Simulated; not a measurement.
`C#CB(C)CCl` + `C=S` → `CB(C=S)CCl` + `C#C`  (formal exchange of groups at a B–C bond)

Gas-phase electronic energies from the program, PBE0-D4/def2-TZVP geometries. CCSD(T)/CBS adds triple-zeta CCSD(T) − MP2 to the extrapolated MP2 energy (def2 sets, frozen cores). This one scheme is used for every species. Functionals use def2-TZVPP. B3LYP here is the variant with VWN-RPA as its local correlation; programs differ in this. One conformer a species, not always the lowest.

```csv
level,ΔE (kJ/mol)
PBE0-D4,29.5
B3LYP-D4,31.0
B2PLYP,33.9
PBE,30.8
r2SCAN,29.7
HF/def2-TZVPP,40.6
MP2/def2-QZVPP,29.8
MP2/CBS(def2),29.0
```

Problem. What does CCSD(T)/CBS give? (An estimate is asked.)

Solution. Computed: +29.4 kJ/mol. The listed levels differ from it by 0.1, 1.6, 4.5, 1.4, 0.3, 11.2, 0.4, -0.4 kJ/mol.

Largest T1 diagnostic among the species: 0.016.

The D4 term adds −5.5 kJ/mol with B3LYP and −3.1 kJ/mol with PBE0; it sums over pairs of atoms, weighted by their polarisabilities, and B3LYP, whose exchange is more repulsive, gets the larger term. In def2-TZVPP, CCSD(T) changes the Hartree–Fock value by −9.7 kJ/mol (the triples alone add −1.9 kJ/mol) and MP2 changes it by −10.1 kJ/mol.

CCSD(T)/CBS has its own doubt, a few kJ/mol and more with outer-core shells, so smaller differences from it don't rank the levels.

Wall times of runs on species here (4 to 12 atoms): PBE0-D4/def2-TZVPP single point (4 runs), 0.4 to 4.8 s each; CCSD(T)/def2-TZVPP single point (4 runs), 1.1 s to 6.1 min each. They ran on 2 to 4 threads of Arm Neoverse V1 or Arm Neoverse V2 (where recorded). Some hosts were shared, and the program was a development build.
